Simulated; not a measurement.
All-electron atom: the einsteinium ion Es3+ in [Rn] 5f10.

Calculated with a radial shooting solver on a logarithmic mesh with Libxc functionals: Dirac Kohn-Sham, PBEsol, spin-unpolarised, spherical densities, point nucleus; open shells are shared between the two j in proportion to 2j + 1.

Energy parts (hartree):
part                       energy
total                 -33997.3756
kinetic                43751.3069
electron-nucleus      -89643.4080
Hartree                12436.3267
exchange-correlation    -541.6012

Orbitals (lengths in bohr, moments of r in powers of bohr; r(90%) holds 90 % of the orbital's charge):
orbital     occ.  eigenvalue (hartree)  r(90%)  small-component weight
1s1/2          2             -5106.641  0.0227                1.52e-01
2s1/2          2             -982.1398  0.0800                3.64e-02
2p1/2          2             -948.7602  0.0688                3.65e-02
2p3/2          4             -744.6246  0.0838                2.98e-02
3s1/2          2             -254.3482   0.194                1.26e-02
3p1/2          2             -239.2735   0.187                1.26e-02
3p3/2          4             -191.3298   0.214                1.06e-02
3d3/2          4             -168.3637   0.191                1.05e-02
3d5/2          6             -159.0955   0.198                1.00e-02
4s1/2          2             -68.25501   0.406                4.71e-03
4p1/2          2             -61.34091   0.407                4.60e-03
4p3/2          4             -48.38132   0.461                3.84e-03
4d3/2          4             -37.66778   0.463                3.62e-03
4d5/2          6             -35.35851   0.479                3.45e-03
4f5/2          6             -21.23734   0.473                3.11e-03
4f7/2          8             -20.60001   0.480                3.03e-03
5s1/2          2             -16.45712   0.814                1.63e-03
5p1/2          2             -13.63166   0.847                1.52e-03
5p3/2          4             -10.29564   0.962                1.23e-03
5d3/2          4              -6.21099    1.08                1.02e-03
5d5/2          6              -5.71619    1.12                9.57e-04
6s1/2          2              -3.18820    1.79                4.01e-04
6p1/2          2              -2.33933    2.01                3.24e-04
6p3/2          4              -1.79468    2.36                2.34e-04
5f5/2    4.28571              -1.27363    1.71                5.18e-04
5f7/2    5.71429              -1.20347    1.77                4.93e-04

The highest occupied level is 5f7/2 at -32.748 eV. For comparison, the ionisation energy in NIST's Atomic Spectra Database is 38.8 eV (semi-empirical). In exact Kohn-Sham theory the highest level is minus the ionisation energy, but local and semilocal functionals leave it too shallow, through self-interaction and a potential that decays too fast; potentials with the right tail come closer.

Beside tabulated values, note that spin-unpolarised runs miss the spin-polarisation part of the exchange energy of open shells.

The run behind this took 0.29 s on one thread (processor not recorded).
